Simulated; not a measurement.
Reaction (formal exchange of groups at a Zn–B bond): `[BH2][Zn][OH]` + `COCSC` → `C[S][Zn][OH]` + `BCOC`

Isolated molecules relaxed with PBE0-D4/def2-TZVP; ΔE leaves out vibrations. CBS: MP2 limit from def2 TZ/QZ plus the TZ coupled-cluster correction, frozen cores. Functionals use def2-TZVPP. B3LYP here is the variant with VWN-RPA as its local correlation; programs differ in this. Scalar relativity is left out up to krypton. Each species was taken in one conformer, which may not be the lowest.

CCSD(T)/CBS gives -28.5 kcal/mol.

Question: Another level gave -26.3 kcal/mol. Which?
A. PBE/def2-TZVPP
B. ωB97X-V/def2-TZVPP
C. HF/def2-TZVPP
D. B3LYP/def2-TZVPP

Answer: A. PBE -26.3, ωB97X-V -27.4, HF/def2-TZVPP -33.6, B3LYP -28.5 kcal/mol.

Largest T1 diagnostic among the species: 0.017.

In def2-TZVPP, CCSD(T) changes the Hartree–Fock value by +6.4 kcal/mol (the triples alone add +0.9 kcal/mol) and MP2 changes it by +5.8 kcal/mol. From PBE to PBE0 (25 % exact exchange), in def2-TZVPP and without D4, ΔE moves by −2.0 kcal/mol.

CCSD(T)/CBS has its own doubt, a few kJ/mol, so smaller differences from it don't rank the levels.

Wall times of runs on species here (6 to 13 atoms): PBE0-D4/def2-TZVPP single point (4 runs), 1.9 to 3.5 s each; CCSD(T)/def2-TZVPP single point (2 runs), 2 to 4.4 min each. They ran on 2 to 4 threads of Arm Neoverse V1 or Intel Xeon Platinum 8488C. The hosts were shared, so the times are rough. The program was a development build.
